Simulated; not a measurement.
The oxygen ion O+, 7 electrons, occupied as [He] 2s2 2p2.5 3d0.5 (fractional occupations, a model configuration). All-electron calculation, non-relativistic Kohn-Sham, BP86, spin-polarised, spherical densities, point nucleus; open shells are filled with parallel spins first. Program: a radial shooting solver on a logarithmic mesh with Libxc functionals.

Normalised radial functions P(r) = r R(r), r in bohr:

```
   r/bohr * 2p down, o 3d up (the largest magnitude, 0.913, reaches the edge; | marks zero, & curves that meet)
   0.0197 &
  0.02239 &
  0.02545 o*
  0.02892 o*
  0.03287 o*
  0.03736 o*
  0.04246 o *
  0.04826 o *
  0.05485 o *
  0.06234 o  *
  0.07085 o   *
  0.08053 o    *
  0.09153 o     *
    0.104 o      *
   0.1182 o        *
   0.1333 o          *
   0.1515 o            *
   0.1722 o               *
   0.1957 o                  *
   0.2224 o                     *
   0.2528 o                         *
   0.2873 o                             *
   0.3266 o                                 *
   0.3712 |o                                     *
   0.4218 |o                                         *
   0.4794 |o                                             *
   0.5449 |o                                                *
   0.6193 | o                                                  *
   0.7039 | o                                                    *
      0.8 |  o                                                   *
   0.9093 |   o                                                 *
    1.025 |   o                                               *
    1.165 |    o                                          *
    1.324 |      o                                   *
    1.505 |       o                             *
    1.711 |         o                    *
    1.944 |          o             *
     2.21 |            o     *
    2.511 |             * o
    2.854 |        *        o
    3.244 |     *             o
    3.687 |   *                  o
    4.191 | *                      o
    4.763 |*                        o
    5.413 *                         o
    6.153 *                        o
    6.993 *                     o
    7.884 *                  o
    8.961 *             o
    10.18 *         o
    11.58 *     o
    13.16 *  o
    14.95 * o
    16.99 *o
    19.32 &
```

2p down (empty): eigenvalue -27.431 eV, 0 radial nodes, <r> = 1.09 bohr, 90 % of the charge inside 1.85 bohr. 3d up: eigenvalue -3.757 eV, 0 radial nodes, <r> = 5.81 bohr, 90 % of the charge inside 8.75 bohr.

The calculation behind this took 0.11 s of wall time on one thread (processor not recorded).
